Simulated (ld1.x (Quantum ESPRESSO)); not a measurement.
## PBE PAW dataset for lanthanum, scalar-relativistic all-electron reference.

```json
{
 "Element": "La (Z = 57)",
 "Generator": "ld1.x (Quantum ESPRESSO) 7.5",
 "Type": "PAW",
 "Functional": "PBE",
 "Relativity": "scalar-relativistic",
 "Frozen core": "[Xe]",
 "Valence charge": "3",
 "Reference configuration": "4f0 5d1 6s2 6p0",
 "Partial waves": "6s (bound): rcut 3.75, rcutus 4.15 bohr; 6s channel at 1.3 Ry: rcut 3.75, rcutus 4.15 bohr; 6p (bound, empty): rcut 3.90, rcutus 4.40 bohr; 6p channel at 0.5 Ry: rcut 3.90, rcutus 4.40 bohr; 5d (bound): rcut 2.55, rcutus 2.80 bohr; 5d channel at 0.35 Ry: rcut 2.55, rcutus 2.80 bohr; 4f (bound, empty): rcut 0.85, rcutus 1.15 bohr; 4f channel at 0.05 Ry: rcut 0.85, rcutus 1.15 bohr",
 "Local potential": "all-electron potential smoothed inside 3.40 bohr (lloc = -1)",
 "Core correction": "Bessel-smoothed model core inside 0.75 bohr",
 "Augmentation charge": "PSQ, inside the norm-conserving radii"
}
```

All-electron outer shells of the reference configuration (PBE, scalar-relativistic, ld1.x):

```
shell  level (eV)  outermost node (bohr)  outermost maximum (bohr)
   5s      -38.92                   0.77                      1.41
   5p      -22.40                   0.83                      1.58
   4f       -4.35                      –                      0.75
   6s       -3.68                   1.86                      3.84
   5d       -3.09                   0.95                      2.21
   6p       -1.35                   2.21                      4.93
```

(1) Is a potential produced?

Results:

(1) No. ld1.x (Quantum ESPRESSO) 7.5 stopped with "new_paw_hamiltonian: negative rho": the spherical valence density built from the smooth waves and the augmentation charge turned negative at some radius.

Cost: the calculation behind this lasted 0.2 s of wall time on one thread (processor not recorded).
